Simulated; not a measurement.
Isolated molecules relaxed with PBE0-D4/def2-TZVP; ΔE leaves out vibrations. CCSD(T)/CBS adds triple-zeta CCSD(T) − MP2 to the extrapolated MP2 energy (def2 sets, frozen cores). This one scheme is used for every species. For Ge outer-core shells are correlated without core-valence functions, which leaves a few kJ/mol of doubt a bond. Scalar relativity is left out up to krypton. One conformer a species, not always the lowest.

`[BH2][GeH2][O][SiH2]F` + `CCC` → `CC[SiH2]F` + `[BH2][GeH2][O]C`  (formal exchange of groups at the Si–O bond)

```json
{"level": "MP2/def2-TZVPP", "ΔE (kJ/mol)": "189.6"}
{"level": "SCS-MP2/def2-TZVPP", "ΔE (kJ/mol)": "188.9"}
```

Task: What does CCSD(T)/CBS give? (Estimate.)

Result: The calculation gave: +185.1 kJ/mol. The listed levels differ from it by 4.5, 3.8 kJ/mol.

Largest T1 diagnostic among the species: 0.012.

From PBE to PBE0 (25 % exact exchange), in def2-TZVPP and without D4, ΔE moves by +9.1 kJ/mol. In def2-TZVPP, CCSD(T) changes the Hartree–Fock value by −14.1 kJ/mol (the triples alone add −2.7 kJ/mol) and MP2 changes it by −8.5 kJ/mol.

CCSD(T)/CBS has its own doubt, a few kJ/mol and more with outer-core shells, so smaller differences from it don't rank the levels.

Wall-clock times of runs on species here: CCSD(T)/def2-TZVPP single point (4 runs), 7.5 s to 6.8 min each. They ran on 2 to 4 threads of AMD EPYC 7R13 or Arm Neoverse V1 (where recorded), plus one NVIDIA H100 GPU for one of the runs. Some shared hosts and GPUs; development build.
